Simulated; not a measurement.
Ag3+, 44 electrons, occupied as [Ar] 3d10 4s2 4p5 4d8 5p1 (not the ground configuration). All-electron calculation, scalar-relativistic Kohn-Sham, PBE, spin-polarised, spherical densities, finite nucleus; open shells are filled with parallel spins first (spin-orbit coupling, left out, can overturn this in heavy ions); Fermi nuclear charge, rms radius 4.5454 fm. Program: a radial shooting solver on a logarithmic mesh with Libxc functionals.

Local quantities along the radius. ELF = 1/(1 + alpha^2) is the electron localisation function; alpha = (tau - tau_W)/tau_unif compares the Pauli kinetic energy density with that of the uniform gas (summed over spins). tau is taken from the large components.

r (bohr)	ELF	alpha
0.001071	0.999	0.02259
0.001428	0.999	0.02250
0.001889	0.999	0.02298
0.00252	0.999	0.02423
0.003334	0.999	0.02644
0.004447	0.999	0.03026
0.005884	0.999	0.03643
0.007848	0.998	0.04731
0.01038	0.996	0.06651
0.01385	0.989	0.1056
0.01832	0.966	0.1888
0.02444	0.866	0.3932
0.03234	0.584	0.8434
0.04313	0.328	1.431
0.05707	0.384	1.266
0.07612	0.653	0.7295
0.1007	0.761	0.5604
0.1343	0.579	0.8528
0.1777	0.308	1.499
0.237	0.511	0.9779
0.3136	0.759	0.5628
0.4183	0.660	0.7178
0.5579	0.202	1.987
0.7382	0.459	1.086
0.9846	0.744	0.5871
1.303	0.593	0.8280
1.738	0.251	1.726
2.299	0.130	2.582
3.066	0.194	2.040
4.057	0.131	2.572
5.411	0.013	8.756
7.16	0.000	78.39

On this mesh the ELF has minima near r = 0.050, 0.18, 0.56, 2.3 bohr, which separate the shells, and maxima near 0.0012 (1.00), 0.10 (0.76), 0.36 (0.76), 0.98 (0.74), 3.1 (0.19).

Time and hardware: the calculation behind this took 0.29 s of wall time on one thread of Arm Neoverse N1. The host was shared with other jobs, which can slow a run.
